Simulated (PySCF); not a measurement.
C₃H₉SeSi, charge -1, singlet, at a GFN2-xTB geometry (a state made from the parent by changing its charge). Base run: DF-CAMB3LYP/6-31G in PySCF.

Here is a job for PySCF.
```python
from pyscf import gto, scf, dft

mol = gto.M(
    atom='''
C    -0.771809    1.322352   -1.696825
Si   -0.171346   -0.174783   -0.669965
C     1.297299   -0.921232   -1.640692
C    -1.574189   -1.470857   -0.762910
Se    0.357221    0.364388    1.396741
H    -1.028549    1.038552   -2.714400
H    -1.648176    1.769622   -1.238535
H    -0.000774    2.084947   -1.742127
H     1.660465   -1.818018   -1.148774
H     1.019070   -1.181731   -2.658849
H     2.120798   -0.215525   -1.684570
H    -1.822595   -1.725648   -1.790184
H    -2.470900   -1.094412   -0.280939
H    -1.283832   -2.381580   -0.248735
''',
    basis='6-31g',
    charge=-1,
    spin=0,
    verbose=4,
)

mf = dft.RKS(mol)
mf.xc = 'camb3lyp'
mf = mf.density_fit(auxbasis='def2-universal-jkfit')
mf.kernel()
mf.analyze()
```

The base run was repeated with changes; each row names its change, and settings that it needs were set with it.

```json
[
 {"change": "base", "basis functions": "85", "E (Eh)": "-2810.49173", "HOMO (eV)": "-1.44", "HOMO-LUMO gap (eV)": "8.77", "core-seconds (rough)": "10"},
 {"change": "basis = STO-3G", "basis functions": "51", "E (Eh)": "-2779.28500", "HOMO (eV)": "3.41", "HOMO-LUMO gap (eV)": "10.95", "core-seconds (rough)": "10"},
 {"change": "basis = 3-21G", "basis functions": "80", "E (Eh)": "-2797.35750", "HOMO (eV)": "-1.02", "HOMO-LUMO gap (eV)": "9.40", "core-seconds (rough)": "10"},
 {"change": "basis = pcseg-0", "basis functions": "80", "E (Eh)": "?", "HOMO (eV)": "?", "HOMO-LUMO gap (eV)": "?", "core-seconds (rough)": "20"},
 {"change": "basis = def2-SV(P)", "basis functions": "110", "E (Eh)": "-2810.44447", "HOMO (eV)": "-1.28", "HOMO-LUMO gap (eV)": "7.56", "core-seconds (rough)": "20"},
 {"change": "basis = 6-31G*", "basis functions": "110", "E (Eh)": "?", "HOMO (eV)": "?", "HOMO-LUMO gap (eV)": "8.86", "core-seconds (rough)": "20"},
 {"change": "basis = pcseg-1", "basis functions": "132", "E (Eh)": "-2810.65052", "HOMO (eV)": "-1.52", "HOMO-LUMO gap (eV)": "7.34", "core-seconds (rough)": "20"},
 {"change": "basis = cc-pVDZ", "basis functions": "132", "E (Eh)": "-2810.90545", "HOMO (eV)": "-1.30", "HOMO-LUMO gap (eV)": "7.67", "core-seconds (rough)": "20"},
 {"change": "basis = cc-pV(D+d)Z", "basis functions": "137", "E (Eh)": "-2810.91524", "HOMO (eV)": "-1.33", "HOMO-LUMO gap (eV)": "7.71", "core-seconds (rough)": "20"},
 {"change": "basis = 6-31G**", "basis functions": "137", "E (Eh)": "-2810.63976", "HOMO (eV)": "-1.46", "HOMO-LUMO gap (eV)": "8.86", "core-seconds (rough)": "20"},
 {"change": "basis = def2-SVP", "basis functions": "137", "E (Eh)": "?", "HOMO (eV)": "-1.28", "HOMO-LUMO gap (eV)": "?", "core-seconds (rough)": "20"},
 {"change": "basis = aug-cc-pVDZ", "basis functions": "213", "E (Eh)": "-2810.93729", "HOMO (eV)": "-2.00", "HOMO-LUMO gap (eV)": "4.89", "core-seconds (rough)": "50"},
 {"change": "basis = def2-TZVP", "basis functions": "232", "E (Eh)": "-2811.01885", "HOMO (eV)": "-1.83", "HOMO-LUMO gap (eV)": "7.16", "core-seconds (rough)": "50"}
]
```

Question: Complete the blanks.

Answer: 
- basis = pcseg-0, E (Eh): -2807.37498
- basis = pcseg-0, HOMO (eV): -1.21
- basis = pcseg-0, HOMO-LUMO gap (eV): 7.93
- basis = 6-31G*, E (Eh): -2810.62550
- basis = 6-31G*, HOMO (eV): -1.45
- basis = def2-SVP, E (Eh): -2810.46743
- basis = def2-SVP, HOMO-LUMO gap (eV): 7.57

Totals compare only among sets that treat the same electrons; sets with core potentials leave the core out.
